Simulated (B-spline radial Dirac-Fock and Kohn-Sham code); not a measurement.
## Og: non-radiative channels of the N1 vacancy

System: atomic oganesson, configuration 1s2 2s2 2p6 3s2 3p6 3d10 4s2 4p6 4d10 4f14 5s2 5p6 5d10 5f14 6s2 6p6 6d10 7s2 7p6 (predicted ground configuration).

Input of the calculation (task.json; shells as n, l, electrons):

```json
{"items": [{
  "Z": 118,
  "q": 0,
  "cfg": [[1, 0, 2], [2, 0, 2], [2, 1, 6], [3, 0, 2], [3, 1, 6], [3, 2, 10], [4, 0, 2], [4, 1, 6], [4, 2, 10], [4, 3, 14], [5, 0, 2], [5, 1, 6], [5, 2, 10], [5, 3, 14], [6, 0, 2], [6, 1, 6], [6, 2, 10], [7, 0, 2], [7, 1, 6]],
  "A": 295,
  "rrms": 6.1352,
  "do": ["binding", "quiet", "decay"],
  "holes": ["K", "L1", "L2", "L3", "M1", "M2", "M3", "M4", "M5", "N1", "N2", "N3", "N4", "N5", "N6", "N7"]
}]}
```

Launch: `python xray_run.py task.json out`

Model: a relativistic independent-particle model: LDA orbitals of the hole state, radiative multipoles to third order, Auger rates from the Coulomb interaction with a continuum orbital, Dirac-Fock energies. Program: an atomic code on a B-spline grid. Kinetic energies are configuration averages from the vacuum level; the two-hole energies are estimated from single-hole states.

```csv
transition,kinetic energy (eV),width (meV),share (%)
N1-N2O6,77.63,2220,13.1
N1-N2O7,87.62,2250,13.3
N1-N3O1,214.7,576,3.4
N1-N3O2,342.2,813,4.8
N1-N5O1,799.6,493,2.9
N1-N3O6,1122.0,396,2.3
N1-N3O7,1132.2,560,3.3
N1-N6O1,1358.1,443,2.6
N1-N7O1,1404.5,559,3.3
N1-N6O3,1799.1,423,2.5
```

Coster-Kronig rates are the weakest part of this model and often come out 1.5 to 2.5 times too large. The listed channels hold 52 % of the non-radiative rate. Summed by principal shells, of 17.0 eV in all: NNO 69.6 %, NNP 14.9 %, NNN 7.5 %, NOO 4.8 %, NNQ 1.6 %, NOP 1.3 %.
